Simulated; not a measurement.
Geometry (Å), basis def2-TZVPD:
```xyz
3

Zn     0.00000     0.00000     0.00000
H      0.00000     0.00000    -1.54404
H      0.00000     0.00000     1.54404
```

Output of a run of the program:

```
Functional definition: PBE0
integrals: 0.02 GiB planned
639 factors; their error is unknown
mean field: 0.22 GiB planned
mean field evaluation 1: about -48438.2497 eV, gradient 2.2e1 eV
mean field evaluation 2: about -48436.6121 eV, gradient 4.4e1 eV
mean field evaluation 4: about -48439.0185 eV, gradient 4.2e-1 eV
mean field evaluation 8: about -48439.1188 eV, gradient 1.5e-3 eV
mean field evaluation 16: about -48439.0475 eV, gradient 2.3e0 eV
mean field evaluation 32: about -48439.1188 eV, gradient 3.0e-6 eV
mean field -48439.11882762 eV, -1780.1047837010 hartree, gradient 3.0e-6 eV, S^2 2.015696; 3 other end points of the search recorded, 0 dependent functions left out
reference -48439.11887081 eV, -1780.1047852882 hartree; 17, 15 occupied and 52, 54 virtual orbitals, 639 factors
Total energy: -48439.11887081 eV, -1780.1047852882 hartree
```

**Question.** Write an input that produces this run.

**Answer.** The 17 and 15 occupied orbitals and S² near 2 mark a triplet. This is an excited state of ZnH₂, whose ground state is a closed-shell singlet, and the geometry was not relaxed for it. Several inputs could match; the one computed here:
Input:
```yaml
crystal:
  periodic: [false, false, false]
  atoms:
    - {symbol: Zn, position_ang: [0.00000000, 0.00000000, 0.00000000]}
    - {symbol: H, position_ang: [-0.00000000, -0.00000000, -1.54404455]}
    - {symbol: H, position_ang: [0.00000000, 0.00000000, 1.54404455]}
basis:
  gaussian:
    orbitals: def2-TZVPD
hamiltonian:
  xc: {name: PBE0}
magnetization: {spin_polarized: true, initial_magnetization: 2}
```
